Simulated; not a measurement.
Series BEt2X: PBE0-D4/def2-TZVP single points on relaxed structures, gas phase. Binding counts from free atoms in the multiplicity of their measured ground term, without zero-point energy. The structures are stationary points that may keep the symmetry of their start. Remarks come from the PBE and PBE0 runs and from stability tests at other levels; not every state was tested. HOMO above LUMO (over both spins in singlets and doublets, within one spin in higher multiplets; at PBE or PBE0), or a gap under 0.15 eV within one spin, warns that the state may not be the lowest or that an electron is smeared out.

| species | atoms | state | geometry | HOMO (eV) | LUMO (eV) | gap (eV) | vertical IE (eV) | vertical triplet (eV) | binding per atom (eV) | point group (within 0.1 Å) | remarks |
| --- | --- | --- | --- | --- | --- | --- | --- | --- | --- | --- | --- |
| BEt2(OiPr) (C7H17BO) | 26 | singlet | PBE-D4/def2-SVP | -7.53 | 0.35 | 7.88 | 9.32 | 5.77 | 4.20 | – | – |
| BEt2Ph (C10H15B) | 26 | singlet | PBE-D4/def2-SVP | -7.05 | -1.15 | 5.90 | 8.69 | 3.81 | 4.62 | – | – |
| BEt2(iBu) (C8H19B) | 28 | singlet | r2SCAN-D4/def2-SVP | -7.75 | -0.46 | 7.29 | 9.48 | 5.12 | 4.16 | – | gap within one spin near zero at PBE or PBE0 (+1 doublet), HOMO above LUMO (+1 doublet), gap within one spin near zero at PBE or PBE0 (triplet), HOMO above LUMO (triplet) |

Task: Estimate the rows for BEt2(CN) (C5H10BN) (singlet, PBE-D4/def2-SVP geometry).

Result: 
```tsv
species	atoms	state	geometry	HOMO (eV)	LUMO (eV)	gap (eV)	vertical IE (eV)	vertical triplet (eV)	binding per atom (eV)	point group (within 0.1 Å)
BEt2(CN) (C5H10BN)	17	singlet	PBE-D4/def2-SVP	-8.73	-2.16	6.58	10.58	4.50	4.35	–
```

The gap (eV) runs from 5.90 (BEt2Ph) to 7.88 (BEt2(OiPr)). The vertical IE (eV) runs from 8.69 (BEt2Ph) to 10.58 (BEt2(CN)). The vertical triplet (eV) runs from 3.81 (BEt2Ph) to 5.77 (BEt2(OiPr)).

Wall time of the runs, where recorded: PBE-D4/def2-SVP relaxation (3 runs, 17 to 26 atoms), 14 to 31 s each; PBE0-D4/def2-TZVP single point (13 runs, 17 to 28 atoms), 5.5 s to 4.6 min each; r2SCAN-D4/def2-SVP relaxation (28 atoms), 67 s. They ran on 4 threads of various AMD EPYC, Arm Neoverse and Intel Xeon processors. Launch command of the longest: `dft run in.yaml --threads 4 --pin off --events-out ev --progress --plain --max-ram 6963MiB`. The times give a sense of scale, and aren't a controlled comparison. The hosts were shared, so the times are rough. The program was a development build.
